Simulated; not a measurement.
Reactions of C₃H₆O₂ (`COCC=O`).

Isolated molecules relaxed with PBE0-D4/def2-TZVP; ΔE leaves out vibrations. CCSD(T)/CBS is the MP2 limit (def2-TZVPP, def2-QZVPP) plus CCSD(T) − MP2 in def2-TZVPP, frozen cores. This one scheme is used for every species. Functionals use def2-TZVPP. Triplets are unrestricted, without spin–orbit coupling. def2 core potentials past Kr. For Br, In outer-core shells are correlated without core-valence functions, which leaves a few kJ/mol of doubt a bond. Scalar relativity is left out up to krypton. Each species was taken in one conformer, which may not be the lowest.

| reaction | ωB97M-V (kJ/mol) | B2PLYP (kJ/mol) |
| --- | --- | --- |
| `COCC=O` + tert-butanol → `CC(C)(C)OC=O` + dimethyl ether | -52 | -54 |
| `COCC=O` + `[ZnH2]` → `O=C[CH2][ZnH]` + CH₃OH | -79 | -86 |
| `COCC=O` → `COC=O` + `[CH2]` (triplet) | 338 | 323 |
| `COCC=O` + `N=CO` → `COCC(=N)O` + `C=O` | 3 | 6 |
| `COCC=O` + H₂O → `O=CCO` + CH₃OH | 0 | -1 |
| `COCC=O` + `[NH2][In]([Cl])[Cl]` → `C[NH][In]([Cl])[Cl]` + `O=CCO` | -11 | -11 |
| `COCC=O` + `N[SiH](O)Br` → `CN[SiH](O)Br` + `O=CCO` | -14 | -12 |
| `COCC=O` → `C=COCO` | 1 | 4 |
| `COCC=O` + CH₃OH → `COCOC` + `C=O` | 24 | 23 |
| `COCC=O` + `O[SiH2][SiH2]O` → `O=CO[SiH2][SiH2]O` + dimethyl ether | -60 | -61 |

**Question.** Give the CCSD(T)/CBS values in the same order. (Best estimate.)

**Answer.** Computed: -48, -89, 336, 2, 4, -14, -15, -2, 25, -55 kJ/mol.

Largest T1 diagnostic: 0.016, for `[ZnH2]`.

Wall times of runs on species here (3 to 17 atoms): PBE0-D4/def2-TZVPP single point (22 runs), 0.2 to 6.5 s each on 2 to 4 threads, plus one NVIDIA H100 GPU for 2 of the runs; PBE0-D4/def2-TZVP vibrational analysis (16 runs), 0.8 s to 4 min each on 2 to 4 threads. They ran on various AMD EPYC, Arm Neoverse and Intel Xeon processors (where recorded). Some hosts and some GPUs were shared with other jobs. The program was a development build.
